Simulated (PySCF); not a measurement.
I3Sn (SMILES [I][Sn]([I])[I]), doublet, geometry from GFN2-xTB (such geometries of metal compounds can be far from the true shape) (the spin is typed, not shown lowest) (core potentials on I, Sn).

Here is a job for PySCF.
```python
from pyscf import gto, scf, dft

mol = gto.Mole()
mol.atom = '''
    Sn    0.196530    0.571490    0.381762
    I     2.431866   -0.564879   -0.827202
    I    -0.997166   -1.308867    2.051792
    I    -1.620106    1.334605   -1.584742
'''
mol.basis = 'def2-sv(p)'
mol.ecp = {'I': 'def2-sv(p)', 'Sn': 'def2-sv(p)'}
mol.charge = 0
mol.spin = 1
mol.verbose = 5
mol.build()

mf = dft.UKS(mol)
mf.xc = 'm062x'
mf.kernel()
```

### Question
Give the HOMO energy at the level M062X/def2-SV(P) in PySCF.

### Answer
-8.19 eV

### Question
Estimate the number of basis functions that M062X/def2-SV(P) returns for this input.

### Answer
104

### Question
Predict the Mulliken (on the basis functions themselves) charges in atom order from M062X/def2-SV(P).

### Answer
Sn1 0.67, I2 -0.22, I3 -0.22, I4 -0.22

### Question
Estimate the total energy that M062X/def2-SV(P) returns for this input.

### Answer
-1107.236550 Ha

These values belong to the state on which the SCF converged, which isn't shown to be the lowest.
